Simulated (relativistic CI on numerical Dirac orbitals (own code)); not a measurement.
Computed by Dirac-Coulomb-Breit CI, separate exchange-only KLI orbitals for each configuration, model QED (radiative potential, 1s self-energy scaled to tabulated hydrogen-like ionisation energies up to Z = 110 and extrapolated), unscaled Slater integrals (own radial code, finite nucleus).

Configurations in the expansion: 1s2, 1s 2s, 1s 2p, 1s 3s, 1s 3p, 1s 3d, 1s 4s, 1s 4p, 1s 4d, 1s 4f, 1s 5s, 1s 5p, 1s 5d, 1s 5f, 1s 5g, 1s 6s, 1s 6p, 1s 6d, 2s2. Levels of other configurations are missing.

At this charge energies of transitions that change n are usually good to better than 1 %, and those within a shell (Δn = 0) to a few per cent.

Outline of the computed level scheme of Og CXVII. Lowest level of each configuration: 1s2 1S_0 at 0 eV; 1s 2p 3P°_1 at 177678 eV; 1s 2s 3S_1 at 177911 eV; 1s 3p 3P°_1 at 216141 eV; 1s 3s 3S_1 at 216223 eV; 1s 3d 3D_2 at 221073 eV; 1s 4p 3P°_1 at 228769 eV; 1s 4s 3S_1 at 228803 eV; 1s 4d 3D_2 at 230792 eV.

Some strong electric-dipole decays among the lowest 27 levels: 1s 2p 1P°_1 → 1s2 1S_0 (1.2e+17 s⁻¹); 1s 2p 3P°_1 → 1s2 1S_0 (8.3e+16 s⁻¹); 1s 3p 1P°_1 → 1s2 1S_0 (3.6e+16 s⁻¹); 1s 4p 1P°_1 → 1s2 1S_0 (1.5e+16 s⁻¹); 1s 3p 3P°_1 → 1s2 1S_0 (1.4e+16 s⁻¹); 1s 3d 3D_2 → 1s 2p 3P°_1 (1.3e+16 s⁻¹); 1s 3d 3D_3 → 1s 2p 3P°_2 (1.2e+16 s⁻¹); 1s 3d 1D_2 → 1s 2p 1P°_1 (1.1e+16 s⁻¹).

LS names give the leading component of a level, which can be under half, so a name can repeat, a term be missing and a line seem to break the LS rules.

Cost: a run of the calculation behind this took 3 s of wall time on one thread (processor not recorded).
